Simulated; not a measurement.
## Cost against result

Saddle point of C₂H₁₀OSi, closed shell (CH₆OSi ([CH3][O][SiH3]) + CH₄ → CH₆Si ([CH3][SiH3]) + CH₄O ([CH3][OH]); bonds formed: Si1–C8, O2–H7; bonds broken: Si1–O2, H7–C8), PBE0-D4/def2-TZVP structure:

```tsv
atom	x (Å)	y (Å)	z (Å)
Si1	-0.9283	0.2761	0.6956
O2	0.7781	-0.3339	0.3503
C3	1.1268	-1.7122	0.2846
H4	-1.4560	1.5526	1.2629
H5	-0.9197	-0.5697	1.9481
H6	-1.9074	-0.4341	-0.1704
H7	0.5857	0.3530	-0.5039
C8	-0.2159	1.5380	-0.9683
H9	2.2117	-1.8050	0.3272
H10	0.7485	-2.1627	-0.6361
H11	0.6816	-2.2156	1.1440
H12	-1.2404	1.7309	-1.2910
H13	0.1961	2.4570	-0.5468
H14	0.3393	1.3258	-1.8964
```

Barriers are electronic and count from the start structure reached by relaxing down the imaginary mode.

Basis: as named in each row; cores frozen in the correlated methods. B3LYP uses VWN-RPA correlation. Extrapolation: Hartree–Fock as exp(−7.88 √X), correlation as X^−2.97.

Times are rough, for one single point on 8 threads of a shared host (AMD EPYC 9R45).

The estimate by CCSD(T) at an estimated basis limit (MP2 extrapolated from triple and quadruple zeta, plus CCSD(T) − MP2 in triple zeta) is 2.909 eV.

| method | basis | time (s) | barrier (eV) | method less estimate |
| --- | --- | --- | --- | --- |
| HF | STO-3G | under 1 | 4.122 | 1.214 |
| PBE-D4 | STO-3G | under 1 | 2.268 | -0.640 |
| SPW92 | def2-SVP | under 1 | 1.941 | -0.968 |
| B3LYP-D4 | 6-31G | under 1 | 2.629 | -0.280 |
| PBE-D4 | def2-SVP | under 1 | 2.371 | -0.538 |
| PBE0-D4 | def2-SVP | under 1 | 2.576 | -0.332 |
| SPW92 | def2-TZVPP | under 1 | 2.072 | -0.837 |
| PBE-D4 | def2-TZVPP | under 1 | 2.492 | -0.416 |
| BLYP-D4 | def2-TZVPP | under 1 | 2.795 | -0.114 |
| B3LYP-D4 | def2-TZVPP | under 1 | 2.924 | 0.016 |
| BHLYP-D4 | def2-TZVPP | under 1 | 3.160 | 0.252 |
| PBE0-D4 | def2-TZVPP | under 1 | 2.682 | -0.227 |
| wB97M-V | def2-SVP | under 1 | 2.692 | -0.217 |
| CAM-B3LYP-D4 | def2-TZVPP | under 1 | 2.959 | 0.051 |
| r2SCAN-D4 | def2-TZVPP | under 1 | 2.701 | -0.208 |
| r2SCAN0-D4 | def2-TZVPP | 1 | 2.811 | -0.098 |
| CCSD(T) | def2-SVP | 1 | 3.013 | 0.105 |
| B2PLYP | def2-TZVPP | 1 | 2.977 | 0.068 |
| PBE-QIDH | def2-TZVPP | 1 | 2.827 | -0.082 |
| RPA on PBE | def2-TZVPP | 1 | 2.944 | 0.036 |
| wB97X-V | def2-TZVPP | 2 | 2.904 | -0.005 |
| wB97M-V | def2-TZVPP | 2 | 2.826 | -0.083 |
| B97M-V | def2-TZVPP | 2 | 2.896 | -0.013 |
| MP2 | def2-QZVPP | 6 | 2.847 | -0.062 |
| CCSD(T) | def2-TZVPP | 33 | 2.921 | 0.012 |

All methods are single points on the PBE0-D4 structures.

T1 diagnostic: at most 0.012.

Labels in which every atom is bracketed show which atoms are joined, not bond orders.
